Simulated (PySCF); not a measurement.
A calculated (TPSSh, PySCF 2.14, aug-cc-pVQZ-DK3, the spin-free X2C one-electron Hamiltonian (Gaussian nucleus)) atom or ion has these occupied shells.

| shell | electrons | orbital energy (eV) | rms radius, mean of both spins (bohr) |
| --- | --- | --- | --- |
| 1s α | 1 | -95568.9 | 0.0173 |
| 1s β | 1 | -95568.9 | 0.0173 |
| 2s α | 1 | -17339.6 | 0.0695 |
| 2s β | 1 | -17339.6 | 0.0695 |
| 2p α | 3 | -14839.5 | 0.0644 |
| 2p β | 3 | -14839.5 | 0.0644 |
| 3s α | 1 | -4241.1 | 0.177 |
| 3s β | 1 | -4241.0 | 0.177 |
| 3p α | 3 | -3525.7 | 0.181 |
| 3p β | 3 | -3525.7 | 0.181 |
| 3d α | 5 | -2787.8 | 0.165 |
| 3d β | 5 | -2787.8 | 0.165 |
| 4s α | 1 | -1004.2 | 0.386 |
| 4s β | 1 | -1004.2 | 0.386 |
| 4p α | 3 | -767.78 | 0.413 |
| 4p β | 3 | -767.76 | 0.413 |
| 4d α | 5 | -492.50 | 0.436 |
| 4d β | 5 | -492.48 | 0.436 |
| 4f α | 7 | -196.73 | 0.454 |
| 4f β | 7 | -196.70 | 0.454 |
| 5s α | 1 | -188.81 | 0.839 |
| 5s β | 1 | -188.74 | 0.839 |
| 5p α | 3 | -120.15 | 0.949 |
| 5p β | 3 | -120.09 | 0.949 |
| 5d α | 5 | -40.794 | 1.20 |
| 5d β | 5 | -40.665 | 1.20 |
| 6s α | 1 | -20.363 | 2.10 |
| 6s β | 1 | -19.561 | 2.10 |
| 6p α | 3 | -7.510 | 2.80 |
| 6p β | 2 | -6.849 | 2.80 |

Task: Name the element and its charge.

Result: At (astatine, neutral), in [Xe] 4f14 5d10 6s2 6p5, 2P determinant.
